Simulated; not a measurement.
All-electron atom: Cf in [Xe] 4f14 5d10 5f10 6s1.5 6p6 7s2 6f0.5 (fractional occupations, a model configuration). Method: Dirac Kohn-Sham, PBE, spin-unpolarised, spherical densities, finite nucleus; open shells are shared between the two j in proportion to 2j + 1; Fermi nuclear charge, rms radius 5.84 fm (estimated from 0.836 A^(1/3) + 0.57 fm); computed with a radial shooting solver on a logarithmic mesh with Libxc functionals.

Spin-orbit splittings of the eigenvalues, e(l+1/2) - e(l-1/2), with zeta = 2 splitting/(2l+1) and mean radii in bohr:

shell  occ.  splitting (eV)  zeta (eV)  <r> j=l-1/2  <r> j=l+1/2
2p        6            5266       3511      0.04100      0.05208
3p        6            1233      822.2       0.1250       0.1448
3d       10           240.6      96.25       0.1244       0.1301
4p        6           331.7      221.1       0.2858       0.3239
4d       10           59.54      23.81       0.3182       0.3293
4f       14           16.32      4.662       0.3132       0.3185
5p        6           84.21      56.14       0.6090       0.6896
5d       10           12.52      5.008       0.7580       0.7858
5f       10           1.652     0.4719        1.155        1.198
6p        6           13.20      8.797        1.450        1.719
6f      0.5       5.505e-06  1.573e-06        26.72        26.72

Time and hardware: the calculation behind this took 0.68 s on one thread (processor not recorded).
